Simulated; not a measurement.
Reaction (formal exchange of groups at the Sc–O bond): `[CH3][Sc]([OH])[OH]` + CH₄ → `[CH3][Sc]([CH3])[OH]` + H₂O

Calculated with an electronic-structure code (gas phase, PBE0-D4/def2-TZVP geometries, no zero-point term in ΔE). CCSD(T)/CBS is the MP2 limit (def2-TZVPP, def2-QZVPP) plus CCSD(T) − MP2 in def2-TZVPP, frozen cores. This one scheme is used for every species. DFT in def2-TZVPP. For Sc outer-core shells are correlated without core-valence functions, which leaves a few kJ/mol of doubt a bond. Scalar relativity is left out up to krypton. One conformer a species, not always the lowest.

`[CH3][Sc]([OH])[OH]`:

```xyz
9

C     1.073   -1.006   -0.574
Sc   -0.410    0.414    0.217
O    -2.082    0.399   -0.613
O     0.127    1.470    1.659
H     1.033   -1.088   -1.667
H     0.883   -2.018   -0.187
H     2.104   -0.755   -0.298
H    -2.975    0.512   -0.924
H     0.246    2.073    2.387
```

CH₄:

Z-matrix (Å, degrees):
```
C
H 1 1.090
H 1 1.090 2 109.5
H 1 1.090 2 109.5 3 -120.0
H 1 1.090 2 109.5 3 120.0
```

`[CH3][Sc]([CH3])[OH]`:

```xyz
11

C    -1.748   -0.323   -0.855
Sc    0.033    0.510    0.122
C     1.663   -0.879    0.609
O     0.164    2.327    0.498
H    -2.663   -0.182   -0.264
H    -1.948    0.134   -1.833
H    -1.640   -1.403   -1.022
H     2.168   -0.666    1.559
H     2.446   -0.864   -0.162
H     1.297   -1.914    0.658
H     0.227    3.257    0.691
```

H₂O:

Z-matrix (Å, degrees):
```
O
H 1 0.960
H 1 0.960 2 105.1
```

```
         level  ΔE (eV)
    r2SCANh-D4     2.15
       ωB97X-V     2.15
         BHLYP     2.21
MP2/def2-TZVPP     2.18
```

Task: What does CCSD(T)/CBS give? (An estimate is asked.)

Result: the program gave: +2.08 eV. The listed levels differ from it by 0.07, 0.07, 0.13, 0.10 eV.

Largest T1 diagnostic among the species: 0.015.

At CCSD(T), def2-SVP lies +0.27 eV from the extrapolated value and def2-TZVPP +0.05 eV. Leaving LDA and LC-ωPBE aside and taking each functional with its dispersion term where it has one, the values, not all of them listed here, spread over 0.15 eV, from HSE06-D4 to CAM-B3LYP-D4. From r2SCAN to r2SCAN0 (25 % exact exchange), in def2-TZVPP and without D4, ΔE moves by −0.03 eV.

CCSD(T)/CBS has its own doubt, a few kJ/mol and more with outer-core shells, so smaller differences from it don't rank the levels.

Wall-clock times of runs on species here (3 to 11 atoms): PBE0-D4/def2-TZVPP single point (4 runs), 0.2 to 2.6 s each on 2 to 4 threads; B3LYP-D4/def2-TZVPP single point (4 runs), 0.25 to 4.2 s each on 2 to 4 threads; CCSD(T)/def2-SVP single point (4 runs), 0.15 to 5.5 s each on 2 to 4 threads; wB97X-V/def2-TZVPP single point (4 runs), 0.5 to 8 s each on 2 to 4 threads; MP2/def2-QZVPP single point (2 runs), 14 to 15 s each on 4 threads; CCSD(T)/def2-TZVPP single point (4 runs), 0.3 s to 2.4 min each on 2 to 4 threads. They ran on Arm Neoverse V1 or Arm Neoverse V2 (where recorded). Some hosts were shared with other jobs. The program was a development build.
